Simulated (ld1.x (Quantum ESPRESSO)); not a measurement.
## PBE PAW dataset for Ir (Z = 77), fully relativistic all-electron reference.

ld1.x (Quantum ESPRESSO) 7.5 was run on this input:

```
&input
   title='Ir', zed=77., rel=2, dft='PBE', iswitch=3,
   config='[Xe] 4f14 5d7 5f-2 6s1 6p1', rel_dist='average',
   nld=7, rlderiv=3.90, eminld=-3.0, emaxld=5.0, deld=0.02
 /
 &inputp
   pseudotype=3, lpaw=.true., tm=.true., lloc=-2, rcloc=2.15,
   nlcc=.true., new_core_ps=.true., rcore=1.45,
   which_augfun='BESSEL', rmatch_augfun=1.05,
   file_pseudopw='Ir.UPF', file_wfcaegen='ae.wfc', file_wfcncgen='nc.wfc', file_beta='beta', file_chi='chi', file_wfcusgen='us.wfc'
 /
8
6S  1  0   1.00   0.00  2.25  2.40  0.0
6S  1  0   0.00   1.65  2.25  2.40  0.0
6P  2  1   1.00   0.00  2.85  3.60  0.0
6P  2  1   0.00   0.65  2.85  3.60  0.0
5D  3  2   7.00   0.00  1.20  1.50  0.0
5D  3  2   0.00   3.20  1.20  1.50  0.0
5F  4  3  -2.00   0.20  2.35  3.15  0.0
5F  4  3  -2.00   0.70  2.35  3.15  0.0
 &test
   configts(1)='5d7 6s1 6p1'
 /
```

Command:

```bash
ld1.x < Ir.in > Ir.out
```

The program printed (shortened: banner, matrices, multipoles, cross overlaps and the repeated all-electron block are left out):

```
[... start of the log left out ...]

     Wfc 6P LC norm =  0.99996916 SC norm =  0.00003074 missing  0.00000010
     Speed at rcutus      0.295 a.u.,  v/c =  0.002152,  (v/c)^2 =  0.00000463

     Wfc 6P LC norm =  0.99997722 SC norm =  0.00002085 missing  0.00000193
     Speed at rcutus      0.307 a.u.,  v/c =  0.002237,  (v/c)^2 =  0.00000500

     Wfc 5D LC norm =  0.99980929 SC norm =  0.00019070 missing  0.00000001
     Speed at rcutus      1.555 a.u.,  v/c =  0.011350,  (v/c)^2 =  0.00012882

     Wfc 5D LC norm =  0.99982381 SC norm =  0.00017603 missing  0.00000016
     Speed at rcutus      1.561 a.u.,  v/c =  0.011392,  (v/c)^2 =  0.00012979
      Wfc-us  6S rcutus= 2.414  Estimated cut-off energy=     7.68 Ry
      Wfc-us  6S rcutus= 2.414  Estimated cut-off energy=    11.91 Ry
      Wfc-us  6P rcutus= 3.601  Estimated cut-off energy=     5.94 Ry
      Wfc-us  6P rcutus= 3.601  Estimated cut-off energy=     5.81 Ry
      Wfc-us  6P rcutus= 3.601  Estimated cut-off energy=     9.35 Ry
      Wfc-us  6P rcutus= 3.601  Estimated cut-off energy=     8.10 Ry
      Wfc-us  5D rcutus= 1.501  Estimated cut-off energy=    50.24 Ry
      Wfc-us  5D rcutus= 1.501  Estimated cut-off energy=    50.02 Ry
      Wfc-us  5D rcutus= 1.501  Estimated cut-off energy=    66.42 Ry
      Wfc-us  5D rcutus= 1.501  Estimated cut-off energy=    64.16 Ry
      Wfc-us  5F rcutus= 3.178  Estimated cut-off energy=    13.97 Ry
      Wfc-us  5F rcutus= 3.178  Estimated cut-off energy=    13.97 Ry
      Wfc-us  5F rcutus= 3.178  Estimated cut-off energy=    14.46 Ry
      Wfc-us  5F rcutus= 3.178  Estimated cut-off energy=    14.46 Ry

     Required augmentation: BESSEL   radius:    1.050000
     Suggested rho cutoff for augmentation: 138.16 Ry

 %%%%%%%%%%%%%%%%%%%%%%%%%%%%%%%%%%%%%%%%%%%%%%%%%%%%%%%%%%%%%%%%%%%%%%%%%%%%%%
     Error in routine new_paw_hamiltonian (1):
     negative rho
 %%%%%%%%%%%%%%%%%%%%%%%%%%%%%%%%%%%%%%%%%%%%%%%%%%%%%%%%%%%%%%%%%%%%%%%%%%%%%%

     stopping ...
```

The run stopped because the spherical valence density built from the smooth waves and the augmentation charge turned negative at some radius.

The run took about 0.99 s on one core of a shared server CPU.
